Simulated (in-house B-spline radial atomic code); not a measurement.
Spin-orbit splittings of orbital energies (j = l + 1/2 less j = l - 1/2) and ratios of mean radii (lower j over upper j) along the 19-electron series, configuration [Ar] 3d1. Computed with a radial B-spline atomic code at the basis-set limit: Dirac-Hartree-Fock, average of the configuration, finite nuclei.

```csv
ion,Z,splitting of 3p (eV),radius ratio of 3p,splitting of 2p (eV),radius ratio of 2p,splitting of 3d (eV),radius ratio of 3d
Th71+,90,914.65,0.90072,3490.3,0.83005,196.11,0.96641
Pa72+,91,?,?,?,?,?,?
U73+,92,1022.79,0.89517,3890.19,0.82089,216.91,0.96475
Np74+,93,1081.02,0.89229,4105.18,0.81615,227.93,0.96391
Pu75+,94,1142.09,0.88935,4330.52,0.81134,239.37,0.96306
Am76+,95,?,?,?,?,?,?
Cm77+,96,?,?,?,?,?,?
Bk78+,97,1344.53,0.8801,5076.05,0.79624,276.35,0.96044
Cf79+,98,1418.87,0.87687,5349.44,0.791,289.61,0.95954
Es80+,99,1496.97,0.87356,5636.4,0.78564,303.34,0.95863
Fm81+,100,1578.96,0.87017,5937.55,0.78017,317.58,0.95771
```

Fill in the row of Pa72+.

splitting of 3p (eV): 967.42; radius ratio of 3p: 0.89797; splitting of 2p (eV): 3685.52; radius ratio of 2p: 0.82551; splitting of 3d (eV): 206.31; radius ratio of 3d: 0.96559.

Fill in the row of Am76+.

splitting of 3p (eV): 1206.28; radius ratio of 3p: 0.88634; splitting of 2p (eV): 4567.1; radius ratio of 2p: 0.80641; splitting of 3d (eV): 251.25; radius ratio of 3d: 0.9622.

Fill in the row of Cm77+.

splitting of 3p (eV): 1273.73; radius ratio of 3p: 0.88325; splitting of 2p (eV): 4815.5; radius ratio of 2p: 0.80138; splitting of 3d (eV): 263.57; radius ratio of 3d: 0.96132.

With what power of Z does the column «splitting of 2p (eV)» change over this range?

A fit of the logarithm of its size against log Z from Z = 90 to 100 has slope 5.04. An unscreened hydrogenic electron would give 4 at low Z; screening and relativity both raise the apparent power.

Time and hardware: 11 timed runs behind this needed 0.35 to 0.84 s of wall time each (median 0.5 s), on one thread (processor not recorded).
